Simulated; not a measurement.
Consider the redistribution: `[NH2][SnH]([F])[O][SiH3]` + `CC[AsH][SiH3]` → `[SiH3]C[AsH][SiH3]` + `C[O][SnH]([NH2])[F]`.

Computed with an electronic-structure code on PBE0-D4/def2-TZVP structures; ΔE is electronic, products minus reactants. CCSD(T)/CBS is the MP2 limit (def2-TZVPP, def2-QZVPP) plus CCSD(T) − MP2 in def2-TZVPP, frozen cores. DFT in def2-TZVPP. def2 core potentials past Kr. For As, Sn outer-core shells are correlated without core-valence functions, which leaves a few kJ/mol of doubt a bond. Scalar relativity is left out up to krypton. Each species was taken in one conformer, which may not be the lowest.

CCSD(T)/CBS gives +38.7 kcal/mol.

(1) Another level gave +39.0 kcal/mol. Which?
A. CCSD/def2-TZVPP
B. PBE-D4/def2-TZVPP
C. HF/def2-TZVPP
D. r2SCAN/def2-TZVPP

Largest T1 diagnostic among the species: 0.014.

Answers

(1) A. CCSD/def2-TZVPP 39.0, PBE-D4 33.8, r2SCAN 37.2, HF/def2-TZVPP 41.8 kcal/mol.

In def2-TZVPP, CCSD(T) changes the Hartree–Fock value by −3.5 kcal/mol (the triples alone add −0.7 kcal/mol) and MP2 changes it by −2.2 kcal/mol. From PBE to PBE0 (25 % exact exchange), in def2-TZVPP and without D4, ΔE moves by +2.1 kcal/mol.

CCSD(T)/CBS has its own doubt, a few kJ/mol and more with outer-core shells, so smaller differences from it don't rank the levels.

Wall times of runs on species here (11 to 13 atoms): PBE-D4/def2-TZVPP single point (4 runs), 1.4 to 4.1 s each on 2 to 4 threads; CCSD(T)/def2-TZVPP single point (4 runs), 6 s to 6.6 min each on 2 to 4 threads, plus one NVIDIA H100 GPU for one of the runs. They ran on various AMD EPYC, Arm Neoverse and Intel Xeon processors. The hosts and some GPUs were shared, and the program was a development build.
